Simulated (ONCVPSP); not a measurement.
## Building the ONCV potential for Mg (PBE, scalar-relativistic).

ONCVPSP 4.0.1 was run on this input:

```
# ATOM AND REFERENCE CONFIGURATION
# atsym  z   nc   nv     iexc    psfile
  Mg 12.00    1    4        4      upf
#
#   n    l    f
    1    0    2.00
    2    0    2.00
    2    1    6.00
    3    0    1.75
    3    1    0.25
#
# PSEUDOPOTENTIAL AND OPTIMIZATION
# lmax
    1
#
#   l,   rc,      ep,       ncon, nbas, qcut
    0    1.35    0.00    4    9   11.50
    1    1.10    0.00    3    7   11.70
#
# LOCAL POTENTIAL
# lloc, lpopt,  rc(5),   dvloc0
    4    5    0.70    0.00
#
# VANDERBILT-KLEINMAN-BYLANDER PROJECTORs
# l, nproj, debl
    0    2    2.70
    1    2    2.40
#
# MODEL CORE CHARGE
# icmod, fcfact, rcfact
    3    4.25    1.55
#
# LOG DERIVATIVE ANALYSIS
# epsh1, epsh2, depsh
   -4.00    5.00    0.02
#
# OUTPUT GRID
# rlmax, drl
    6.00    0.01
#
# TEST CONFIGURATIONS
# ncnf
    4
# nvcnf
#   n    l    f
    4
    2    0    2.00
    2    1    6.00
    3    0    2.00
    3    1    0.00
#
    4
    2    0    2.00
    2    1    6.00
    3    0    1.00
    3    1    0.00
#
    4
    2    0    2.00
    2    1    6.00
    3    0    0.00
    3    1    0.00
#
    4
    2    0    1.00
    2    1    6.00
    3    0    2.00
    3    1    0.00
#
```

Command:

```bash
oncvpsp.x < Mg.dat > Mg.out
```

Output (shortened: citation, most of the input echo, consistency checks and plot data are left out):

```
ONCVPSP  (Optimized Norm-Conservinng Vanderbilt PSeudopotential)
scalar-relativistic version 4.0.1

#   n    l    f        energy (Ha)
    1    0    2.00    -4.6311834E+01
    2    0    2.00    -2.9543832E+00
    2    1    6.00    -1.7330375E+00
    3    0    1.75    -1.8274766E-01
    3    1    0.25    -5.6557038E-02

Reference configufation results
  iterations    22
  all-electron total energy (Ha)   -2.00248548D+02

Begin loop to  construct optimized pseudo wave functions
and semi-local pseudopoentials for all angular momenta

Calculating optimized projector #   1

 for l=   0

    Fraction of norm inside rc  0.963616
    Optimizing pswf for qcut=  11.49 a_B^-1,  ecut=  65.96 Ha
    Residual kinetic energy error=  8.69D-10 Ha

    Energy error per electron        Cutoff
         Ha          eV             Ha
         0.01000     0.27211       16.56
         0.00100     0.02721       22.68
         0.00010     0.00272       28.35
         0.00001     0.00027       33.60

Calculating optimized projector #   2

 for l=   0

    Fraction of norm inside rc  0.039777
    Optimizing pswf for qcut=  11.49 a_B^-1,  ecut=  65.96 Ha
    Residual kinetic energy error=  3.48D-09 Ha

    Energy error per electron        Cutoff
         Ha          eV             Ha
         0.01000     0.27211        9.59
         0.00100     0.02721       15.05
         0.00010     0.00272       20.14
         0.00001     0.00027       38.16

Calculating optimized projector #   1

 for l=   1

    Fraction of norm inside rc  0.872747
    Optimizing pswf for qcut=  11.69 a_B^-1,  ecut=  68.28 Ha
    Residual kinetic energy error=  1.50D-05 Ha

    Energy error per electron        Cutoff
         Ha          eV             Ha
         0.01000     0.27211       45.90
         0.00100     0.02721       55.15
         0.00010     0.00272       62.14
         0.00001     0.00027       81.81

Calculating optimized projector #   2

 for l=   1

    Fraction of norm inside rc  0.012119
    Optimizing pswf for qcut=  11.69 a_B^-1,  ecut=  68.28 Ha
    Residual kinetic energy error=  1.44D-06 Ha

    Energy error per electron        Cutoff
         Ha          eV             Ha
         0.01000     0.27211       28.11
         0.00100     0.02721       42.56
         0.00010     0.00272       53.38
         0.00001     0.00027       61.85

Construct Vanderbilt / Kleinmman-Bylander projectors

B matrix Hermiticity error, ll=   0
   1   2    1.5135E-04

  Orthonormal projector coefficients  8.1894E+00  1.3267E+00

B matrix Hermiticity error, ll=   1
   1   2    5.7815E-05

  Orthonormal projector coefficients -6.2756E+00 -2.3389E+00

Model core correction analysis
  based on d2Exc/dn_idn_j

d2excae - all-electron derivatives

   -6.951557D-02   -6.207720D-02   -2.856485D-03   -1.008470D-03
   -6.207843D-02   -6.477294D-02   -3.235331D-03   -1.288570D-03
   -2.855639D-03   -3.234457D-03   -3.805739D-02   -2.796495D-02
   -1.008455D-03   -1.288543D-03   -2.795120D-02   -3.258239D-02

d2excps - pseudofunction derivatives with no core correction

   -7.317570D-02   -6.372710D-02   -3.225488D-03   -1.141729D-03
   -6.372803D-02   -6.437247D-02   -3.203335D-03   -1.263319D-03
   -3.225207D-03   -3.202465D-03   -3.807834D-02   -2.796772D-02
   -1.141746D-03   -1.263303D-03   -2.795397D-02   -3.258175D-02

rms 2nd derivative error    1.098646E-03

rmatch, rhocmatch    0.2337   56.0457

Teter function model core charge with specified parameters

d2excps - pseudofunction derivatives with core correction

   -6.386746D-02   -6.235310D-02   -2.738200D-03   -1.101435D-03
   -6.235269D-02   -6.441129D-02   -3.122060D-03   -1.257187D-03
   -2.737309D-03   -3.121187D-03   -3.805299D-02   -2.796548D-02
   -1.101413D-03   -1.257177D-03   -2.795173D-02   -3.258147D-02

rms 2nd derivative error    1.419864E-03

Pseudoatom total energy  -62.065182

Diagnostic tests using Vanderbilt-Kleinman-Bylander pseudopotentials
  1 or more projectors used as specified by nproj input data

   l    rcore       rmatch      e in        delta e   norm test  slope test

   0   1.3566920   1.3978841  -2.9543832   0.0000042   1.0001294   1.0001140
   0   1.3566920   1.3978841  -0.1827477   0.0000021   1.0000225   1.0000177

   1   1.1004035   1.1338141  -1.7330375  -0.0000566   1.0000832   1.0000780
   1   1.1004035   1.1338141  -0.0565570   0.0000020   1.0000600   1.0000544

 Testing for bound ghosts
   n   l    E NL Schr. Eq   E Basis Diag.   E Cutoff

   1   0       -2.954379       -2.954376    190.34
   2   0       -0.182746       -0.035815    190.34

   2   1       -1.733094       -1.732606    183.98
   3   1       -0.056555        0.481558    183.98

 Testing for highly-localized positive-energy ghosts
       l    <radius>/rc     E Basis Diag.   E Cutoff

Test configuration 0

   n   l     f        eae           eps        diff
   1   0  2.0000  -46.31183415
   2   0  2.0000   -2.95438322   -2.95437904    4.18D-06
   2   1  6.0000   -1.73303746   -1.73309402   -5.66D-05
   3   0  1.7500   -0.18274766   -0.18274557    2.10D-06
   3   1  0.2500   -0.05655704   -0.05655502    2.02D-06

    Total energies and differences
      AE_ref= -2.00248548D+02  AE_tst= -2.00248548D+02  dif=  0.00D+00
      PS_ref= -6.20651825D+01  PS_tst= -6.20651825D+01  dif=  5.68D-14
      PSP excitation error= -5.68D-14

Test configuration 1

   n   l     f        eae           eps        diff
   1   0  2.0000  -46.29130288
   2   0  2.0000   -2.93426666   -2.93411300    1.54D-04
   2   1  6.0000   -1.71302518   -1.71296502    6.02D-05
   3   0  2.0000   -0.17292380   -0.17291902    4.78D-06

    Total energies and differences
      AE_ref= -2.00248548D+02  AE_tst= -2.00279817D+02  dif= -3.13D-02
      PS_ref= -6.20651825D+01  PS_tst= -6.20964518D+01  dif= -3.13D-02
      PSP excitation error=  2.85D-07

Test configuration 2

   n   l     f        eae           eps        diff
   1   0  2.0000  -46.63013699
   2   0  2.0000   -3.26756754   -3.26801865   -4.51D-04
   2   1  6.0000   -2.04605563   -2.04612245   -6.68D-05
   3   0  1.0000   -0.41813532   -0.41814958   -1.43D-05

    Total energies and differences
      AE_ref= -2.00248548D+02  AE_tst= -1.99987287D+02  dif=  2.61D-01
      PS_ref= -6.20651825D+01  PS_tst= -6.18039143D+01  dif=  2.61D-01
      PSP excitation error= -7.42D-06

Test configuration 3

psatom: WARNING lschvkbb convergence error n,l,iter=   3   1   5
ea(ii),et,emin,emax -6.667758E-02 -7.334534E-02 -7.334534E-02 -7.334534E-02
run_config: WARNING for fully non-local PS atom, stg. 1
 WARNING no output for configuration 4

Test configuration 4

   n   l     f        eae           eps        diff
   1   0  2.0000  -47.39399003
   2   0  1.0000   -3.80958376   -3.83928185   -2.97D-02
   2   1  6.0000   -2.59629106   -2.60231908   -6.03D-03
   3   0  2.0000   -0.52179114   -0.52294957   -1.16D-03

    Total energies and differences
      AE_ref= -2.00248548D+02  AE_tst= -1.96918349D+02  dif=  3.33D+00
      PS_ref= -6.20651825D+01  PS_tst= -5.87211537D+01  dif=  3.34D+00
      PSP excitation error= -1.38D-02
```

The run took about 2.1 s on one core of a shared server CPU.
